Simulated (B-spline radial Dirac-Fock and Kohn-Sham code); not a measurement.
Hs⁷⁺: non-radiative channels of the N4 vacancy

System: the Hs⁷⁺ ion in the configuration [Rn] 5f14 6d1 (predicted ground configuration).

The computed values come from an atomic code on a B-spline grid: independent-particle radiative and Coulomb Auger rates from relativistic LDA hole-state orbitals, with Dirac-Fock energies. Kinetic energies are configuration averages from the vacuum level; the two-hole energies are estimated from single-hole states.

```
transition  kinetic energy (eV)  width (meV)  share (%)
   N4-N6O3                48.58          927       15.2
   N4-N7O3                76.89         63.8        1.0
   N4-O1O2                93.52         22.8        0.4
   N4-N6O4                201.5          951       15.6
   N4-N6O5                225.8          978       16.0
   N4-N7O4                229.3          982       16.1
   N4-N7O5                254.2         38.4        0.6
   N4-N6P1                348.3          216        3.5
   N4-N6P2                387.5          190        3.1
   N4-O1O4                406.3         89.8        1.5
   N4-N6O6                407.1          138        2.3
   N4-N6O7                411.3          143        2.3
   N4-N7P2                415.7         19.8        0.3
   N4-N6P3                424.2          164        2.7
   N4-N7O6                434.7         18.8        0.3
   N4-O2O4                511.8         71.2        1.2
   N4-O1O6                610.0         37.4        0.6
   N4-O1O7                614.7         32.9        0.5
   N4-O3O4                672.3          136        2.2
   N4-O4O4                824.2         96.1        1.6
   N4-O4O5                847.9          184        3.0
   N4-O4O6               1029.4          129        2.1
   N4-O4O7               1031.9          178        2.9
   N4-O4P3               1043.5         25.6        0.4
```

Coster-Kronig rates are the weakest part of this model and often come out 1.5 to 2.5 times too large. The listed channels hold 96 % of the non-radiative rate. Summed by principal shells, of 6.10 eV in all: NNO 69.7 %, NOO 18.1 %, NNP 10.5 %, NOP 1.6 %.
